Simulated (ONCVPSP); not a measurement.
# indium: ONCV pseudisation with PBEsol, scalar-relativistic reference atom.

```
Element                 : In
Generator               : ONCVPSP 4.0.1
Type                    : optimised norm-conserving Vanderbilt (ONCV)
Functional              : PBEsol
Relativity              : scalar-relativistic
Frozen core             : [Kr] 4d10
Valence charge          : 3
Reference configuration : 5s1 (charge +2)
Partial waves           : 5s: rc 1.60 bohr, ncon 4, nbas 8, qcut 3.4 1/bohr, 2 projectors, debl 1.6 Ha; p scattering state at 0.2 Ha: rc 1.50 bohr, ncon 4, nbas 8, qcut 5.9 1/bohr, 1 projector; d scattering state at 0.02 Ha: rc 1.30 bohr, ncon 4, nbas 7, qcut 7.1 1/bohr, 2 projectors, debl 1 Ha
Local potential         : polynomial inside 0.85 bohr (lpopt 5, dvloc0 6 Ha)
Core correction         : Teter function, fcfact 2.5, rcfact 1.5
```

All-electron outer shells of the reference configuration (PBEsol, scalar-relativistic, ld1.x):

```tsv
shell	level (eV)	outermost node (bohr)	outermost maximum (bohr)
4d	-36.53	0.40	0.94
5s	-23.68	1.02	2.03
```

Q: Is a potential produced?

A: No. ONCVPSP 4.0.1 stopped with "optimize: ERROR ps0norm > uunorm, code will stop": the continuity conditions at rc already need more norm inside rc than the all-electron wave has, so norm conservation cannot be met. It happened in the s channel.

Cost: the ONCVPSP run behind this lasted 0.21 s of wall time on one thread (processor not recorded).
